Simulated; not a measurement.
Values are calculated unless marked as measured or tabulated.
Isoelectronic series with 12 electrons, each ion in its NIST ground configuration. Code: a radial shooting solver on a logarithmic mesh with Libxc functionals. Model: scalar-relativistic Kohn-Sham, PBE, spin-polarised, spherical densities, point nucleus. Total energies (hartree) and orbital eigenvalues (hartree):

Yb58+: configuration [Ne] 3s2; E (hartree) -10237.6549; 3s -223.4746; 2p -501.6705; 2s -545.4041
Ta61+: configuration [Ne] 3s2; E (hartree) -11234.8533; 3s -247.6387; 2p -552.8390; 2s -603.8884
Os64+: configuration [Ne] 3s2; E (hartree) -12289.4233; 3s -273.3403; 2p -606.7349; 2s -666.2896
Au67+: configuration [Ne] 3s2; E (hartree) -13403.8273; 3s -300.6521; 2p -663.4043; 2s -732.8387
Pb70+: configuration [Ne] 3s2; E (hartree) -14580.8403; 3s -329.6565; 2p -722.8963; 2s -803.7989
At73+: configuration [Ne] 3s2; E (hartree) -15823.6052; 3s -360.4471; 2p -785.2623; 2s -879.4722
Ra76+: configuration [Ne] 3s2; E (hartree) -17135.7034; 3s -393.1311; 2p -850.5565; 2s -960.2068
Pa79+: configuration [Ne] 3s2; E (hartree) -18521.2450; 3s -427.8319; 2p -918.8358; 2s -1046.407
Pu82+: configuration [Ne] 3s2; E (hartree) -19984.9848; 3s -464.6929; 2p -990.1596; 2s -1138.548
Bk85+: configuration [Ne] 3s2; E (hartree) -21532.4762; 3s -503.8818; 2p -1064.590; 2s -1237.188
Fm88+: configuration [Ne] 3s2; E (hartree) -23170.2756; 3s -545.5972; 2p -1142.193; 2s -1342.999
Lr91+: configuration [Ne] 3s2; E (hartree) -24906.2247; 3s -590.0767; 2p -1223.035; 2s -1456.790
Sg94+: configuration [Ne] 3s2; E (hartree) -26749.8446; 3s -637.6093; 2p -1307.186; 2s -1579.559
Mt97+: configuration [Ne] 3s2; E (hartree) -28712.9059; 3s -688.5520; 2p -1394.717; 2s -1712.553

Cost: 14 timed runs behind this took 0.13 to 0.14 s of wall time each (median 0.13 s), on one thread (processor not recorded).
